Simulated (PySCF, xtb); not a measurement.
Mo(NH)2(OMe)(SH) (CH₆MoN₂OS), SMILES C[O][Mo](=[NH])(=[NH])[SH], multiplicity 1. One conformer was computed; it need not be the lowest.

Harmonic wavenumbers (cm⁻¹) from GFN2-xTB (xtb) at its own minimum, in rising order: 39, 72, 81, 143, 162, 192, 240, 248, 260, 306, 435, 504, 543, 584, 669, 688, 945, 1003, 1137, 1140, 1165, 1406, 1455, 1459, 2351, 2870, 2878, 2901, 3405, 3411.

**Question.** What does PBE-D3(BJ)/def2-SVP (PySCF 2.14.0) give at its own minimum? (An estimate is asked for; the answer gives what the named calculation found.)

**Answer.** 40, 95, 105, 153, 168, 217, 251, 277, 278, 337, 381, 545, 573, 616, 642, 716, 954, 978, 1117, 1125, 1140, 1403, 1410, 1414, 2602, 2923, 3010, 3021, 3493, 3523. Paired by order, the mean absolute difference is 44 cm⁻¹ and the zero-point energies are 46.7 and 47.9 kcal/mol.
